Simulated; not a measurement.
Reactions of C8H8O2 (`Cc1ccccc1C(=O)O`).

Computed with an electronic-structure code on PBE0-D4/def2-TZVP structures; ΔE is electronic, products minus reactants. CBS: MP2 limit from def2 TZ/QZ plus the TZ coupled-cluster correction, frozen cores. This one scheme is used for every species, atoms too. For atomizations the MP2-based limit and the directly extrapolated one differ by several kJ/mol either way, and by 10 to 25 for some Ge, Se and Sn compounds, so smaller differences from it don't rank the levels. DFT in def2-TZVPP. B3LYP here is the variant with VWN-RPA as its local correlation; programs differ in this. No spin–orbit coupling; open shells (•) take unrestricted orbitals. Spin–orbit coupling would lower the free atoms: a little for C, O. For Br, Ge outer-core shells are correlated without core-valence functions, so the limit isn't a true one: a few kJ/mol of doubt a bond, and 10 to 20 or more in all where bonds break to atoms. Scalar relativity is left out up to krypton. Each species was taken in one conformer, which may not be the lowest.

```csv
reaction,CCSD(T)/CBS(def2) (kJ/mol)
`Cc1ccccc1C(=O)O` + `O[SiH2][SiH3]` → `CO[SiH2][SiH3]` + `O=C(O)c1ccccc1`,52
`Cc1ccccc1C(=O)O` + NH₃ → `Cc1ccccc1N` + `O=CO`,38
`Cc1ccccc1C(=O)O` → 8 C• + 8 H• + 2 O•,8555
`Cc1ccccc1C(=O)O` → `COC(=O)c1ccccc1`,42
`Cc1ccccc1C(=O)O` + H₂O → `Cc1ccccc1O` + `O=CO`,54
`Cc1ccccc1C(=O)O` + `C[O][GeH]([OH])[F]` → `C[O][GeH]([F])[O]C` + `O=C(O)c1ccccc1`,?
`Cc1ccccc1C(=O)O` → `Cc1ccc(C(=O)O)cc1`,?
`Cc1ccccc1C(=O)O` + `O[SiH2][SiH3]` → `O=C(O)O[SiH2][SiH3]` + `Cc1ccccc1`,-10
`Cc1ccccc1C(=O)O` + HBr → `O=C(O)c1ccccc1Br` + CH₄,?
`Cc1ccccc1C(=O)O` + CH₃OH → `COC(=O)O` + `Cc1ccccc1`,-22
```

Fill in the missing values. (Best estimate.)

Computed: `Cc1ccccc1C(=O)O` + `C[O][GeH]([OH])[F]` → `C[O][GeH]([F])[O]C` + `O=C(O)c1ccccc1`: +57.8 kJ/mol; `Cc1ccccc1C(=O)O` → `Cc1ccc(C(=O)O)cc1`: -11.6 kJ/mol; `Cc1ccccc1C(=O)O` + HBr → `O=C(O)c1ccccc1Br` + CH₄: +29.0 kJ/mol.

Largest T1 diagnostic: 0.016, for `O=CO`.

Wall times of runs on species here (2 to 18 atoms): PBE0-D4/def2-TZVPP single point (20 runs), 0.2 to 9.5 s each on 2 to 4 threads, plus one NVIDIA H100 GPU for 10 of the runs; PBE0-D4/def2-TZVP vibrational analysis (13 runs), 0.8 s to 4.2 min each on 2 to 4 threads, plus one NVIDIA H100 GPU for 4 of the runs. They ran on various AMD EPYC processors (where recorded). Some hosts and some GPUs were shared, so the times are rough. The program was a development build.
